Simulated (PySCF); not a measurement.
Intended: C₄F₅, doublet, geometry from GFN2-xTB, MN15/6-31G (PySCF).

The PySCF input:
```python
from pyscf import gto, scf, dft

mol = gto.Mole()
mol.atom = '''
F    -0.10508476    2.29887463    0.45842030
Cc     0.06611296    1.02363900    0.18498420
C     1.14126835    0.20846871   -0.15352017
F     2.41947565    0.44195125   -0.32546097
C     0.36797154   -0.94434736   -0.24337601
F     0.58664635   -2.21091063   -0.52319859
C    -0.89285418   -0.16309237    0.12010420
F    -1.50114293   -0.50648297    1.26906905
F    -1.85489344   -0.10654426   -0.81762460
'''
mol.basis = '6-31g'
mol.spin = 1
mol.verbose = 4
mol.build()

mf = dft.UKS(mol)
mf.xc = 'mn15'
mf.kernel()
mf.analyze()
```

Output, abridged:

```
Traceback (most recent call last):
  File "input.py", line 18, in <module>
  File "site-packages/pyscf/gto/mole.py", line 2558, in build
  File "site-packages/pyscf/gto/mole.py", line 394, in format_atom
  File "site-packages/pyscf/gto/mole.py", line 394, in <listcomp>
  File "site-packages/pyscf/gto/mole.py", line 373, in str2atm
  File "site-packages/pyscf/data/elements.py", line 1218, in _atom_symbol
RuntimeError: Unsupported atom symbol CC
```

**Question.** Diagnose this run.

**Answer.** The element symbol of atom 2 was typed as Cc. The program stops before any SCF cycle: `RuntimeError: Unsupported atom symbol CC`. Mend: type C.
```diff
-Cc     0.06611296    1.02363900    0.18498420
+    C     0.06611296    1.02363900    0.18498420
```
The mended run converges to -650.72031 Eh.
